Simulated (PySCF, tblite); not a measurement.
Isomers of C6H9NSSi. Computed with GFN2-xTB (tblite): harmonic, unscaled wavenumbers at the GFN2-xTB geometry, gas phase. This tight-binding method is rough: wavenumbers can miss measured ones by several per cent, in bad cases by 10 to 20. Modes of hydrogen on silicon can be 10 to 20 % off. One conformer each.

Electronic energies: PBE0/pcSseg-1 single points on the GFN2-xTB geometries (PySCF, gas phase).

| SMILES | electronic energy, lowest = 0 (kJ/mol) |
| --- | --- |
| CS/C=C\C(C#N)=C/[SiH3] | 161.9 |
| CS[Si]1(/C=C/C#N)CC1 | 85.8 |
| [SiH3]NC(=S)C#CC1CC1 | 167.3 |
| CC(=S)[SiH2]n1cccc1 | 0.0 |

**Question.** How do GFN2-xTB zero-point energies change the relative energies?

**Answer.** 
| SMILES | ZPE (kJ/mol) | of it from modes above 1550 cm⁻¹ | electronic (kJ/mol) | with ZPE, lowest = 0 (kJ/mol) | lowest mode (cm⁻¹) | rings |
| --- | --- | --- | --- | --- | --- | --- |
| CC(=S)[SiH2]n1cccc1 | 343.7 | 166.2 | 0.0 | 0.0 | 17 | 1 |
| CS[Si]1(/C=C/C#N)CC1 | 348.1 | 188.5 | 85.8 | 90.2 | 26 | 1 |
| CS/C=C\C(C#N)=C/[SiH3] | 326.3 | 182.9 | 161.9 | 144.5 | 33 | 0 |
| [SiH3]NC(=S)C#CC1CC1 | 335.8 | 167.8 | 167.3 | 159.4 | 24 | 1 |

The zero-point energies span 21.8 kJ/mol, from `CS/C=C\C(C#N)=C/[SiH3]` to `CS[Si]1(/C=C/C#N)CC1`. The order is unchanged.

**Question.** And how do the electronic energies of GFN2-xTB itself compare?

**Answer.** `CC(=S)[SiH2]n1cccc1` 0.0; `CS[Si]1(/C=C/C#N)CC1` 286.1; `CS/C=C\C(C#N)=C/[SiH3]` 223.7; `[SiH3]NC(=S)C#CC1CC1` 95.7 kJ/mol, lowest = 0. Against the energies above, taken from the same isomer `CC(=S)[SiH2]n1cccc1`, the largest difference is 200.3 kJ/mol.

Wall times with 18 atoms in the input: PBE0/pcSseg-1 NMR shielding in PySCF (4 runs), 55 s to 2.5 min each. They ran on one thread of various Arm Neoverse and Intel Xeon processors. Each time covers all that its run computed. The hosts were shared, so the times are rough.
